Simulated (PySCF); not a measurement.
Removing the step error of a finite difference

System: C2H8ClNOSi, singlet, at a GFN2-xTB geometry. Level: HF/6-31G, polarisability run with PySCF. Sums are taken with unrounded values, so a last digit can differ.

Second differences of the energy in a field along z gave a polarisability along z of 49.439 bohr³ at step 0.005 and 49.507 bohr³ at step 0.02 (atomic units).

**Question.** Extrapolate to zero step.

**Answer.** The leading error of a symmetric difference goes as h², so A(h) = A0 + c h². Then c = (49.507 - (49.439))/(0.02² - 0.005²) = 181 (atomic units) and A0 = 49.439 - c × 0.005² = 49.435 bohr³. The analytic value from the same program and level is 49.435 bohr³: the smaller step missed it by 0.004, the extrapolation by 0.000.
